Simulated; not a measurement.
Consider the ligand exchange at a B–N bond: `BNC(C)F` + `CN[SiH3]` → `BN(C)[SiH3]` + `CC(N)F`.

Isolated molecules relaxed with PBE0-D4/def2-TZVP; ΔE leaves out vibrations. CCSD(T)/CBS adds triple-zeta CCSD(T) − MP2 to the extrapolated MP2 energy (def2 sets, frozen cores). DFT in def2-TZVPP. B3LYP here is the variant with VWN-RPA as its local correlation; programs differ in this. One conformer a species, not always the lowest.

`BNC(C)F`:

```xyz
12

B     1.039    1.717    0.421
N     0.588    0.606   -0.282
C     0.062   -0.588    0.288
C    -1.188   -1.075   -0.398
F     1.017   -1.599    0.196
H     0.964    1.708    1.615
H     1.470    2.649   -0.189
H     0.642    0.584   -1.290
H    -0.100   -0.408    1.353
H    -1.519   -2.014    0.046
H    -1.983   -0.334   -0.300
H    -0.993   -1.245   -1.460
```

`CN[SiH3]`:

Cartesian coordinates in Å:
```
C 1.250 -0.524 0.341
N -0.181 -0.381 0.502
Si -1.149 0.577 -0.542
H 1.599 -1.465 0.776
H 1.496 -0.554 -0.724
H 1.830 0.294 0.789
H -0.494 -0.497 1.453
H -0.933 0.119 -1.941
H -0.854 2.043 -0.521
H -2.565 0.386 -0.134
```

`BN(C)[SiH3]`:

Cartesian coordinates in Å:
```
B -0.137 1.597 0.354
N -0.039 0.223 0.133
C -0.260 -0.746 1.201
Si 0.355 -0.449 -1.435
H 0.054 2.351 -0.556
H -0.410 1.997 1.452
H -0.498 -0.226 2.128
H -1.089 -1.419 0.957
H 0.631 -1.360 1.366
H 1.591 -1.271 -1.322
H 0.547 0.651 -2.404
H -0.745 -1.350 -1.875
```

`CC(N)F`:

Z-matrix (Å, degrees):
```
C
C 1 1.506
H 1 1.093 2 110.0
H 1 1.090 2 110.1 3 -119.9
H 1 1.090 2 110.3 3 119.5
N 2 1.409 1 112.2 3 57.8
F 2 1.415 1 107.3 3 -65.5
H 2 1.094 1 111.6 3 -179.6
H 6 1.011 2 112.2 1 -179.3
H 6 1.012 2 111.8 1 -56.1
```

(1) Is it downhill or uphill in electronic energy at CCSD(T)/CBS, and by how much? (Estimate.)

(2) What do these levels give: LDA (SPW92), B3LYP-D4, BHLYP-D4, ωB97X-V, B2PLYP, revPBE, r2SCAN, B3LYP, r2SCANh, BHLYP, HF/def2-SVP, CCSD(T)/def2-SVP? (An estimate is asked.)

Largest T1 diagnostic among the species: 0.012.

## Answers

(1) Computed: Downhill: ΔE = -2.3 kcal/mol.

(2) The calculation gave: LDA (SPW92) -2.1, B3LYP-D4 -1.7, BHLYP-D4 -1.4, ωB97X-V -1.7, B2PLYP -1.6, revPBE -1.3, r2SCAN -1.9, B3LYP -1.0, r2SCANh -1.8, BHLYP -0.8, HF/def2-SVP -0.3, CCSD(T)/def2-SVP -2.2 kcal/mol.

The D4 term adds −0.7 kcal/mol with B3LYP and −0.4 kcal/mol with PBE0; it sums over pairs of atoms, weighted by their polarisabilities, and B3LYP, whose exchange is more repulsive, gets the larger term. In def2-TZVPP, CCSD(T) changes the Hartree–Fock value by −2.2 kcal/mol (the triples alone add −0.4 kcal/mol) and MP2 changes it by −2.4 kcal/mol. Leaving LDA and LC-ωPBE aside and taking each functional with its dispersion term where it has one, the values, not all of them listed here, spread over 1.0 kcal/mol, from revPBE-D4 to CAM-B3LYP-D4.

Wall-clock times of runs on species here (10 to 12 atoms): LC-wPBE/def2-TZVPP single point (2 runs), 2.6 to 3.8 s each; PBE-D4/def2-TZVPP single point (4 runs), 2.7 to 4.6 s each; PBE0-D4/def2-TZVPP single point (4 runs), 3.1 to 5.5 s each; B3LYP-D4/def2-TZVPP single point (4 runs), 3.8 to 8 s each; PBE0-D4/def2-TZVP relaxation (4 runs), 20 to 52 s each; PBE0-D4/def2-TZVP vibrational analysis (4 runs), 1.9 to 3.8 min each. They ran on 2 to 4 threads of Arm Neoverse V1 or Arm Neoverse V2 (where recorded). Some hosts were shared, so the times are rough. The program was a development build.
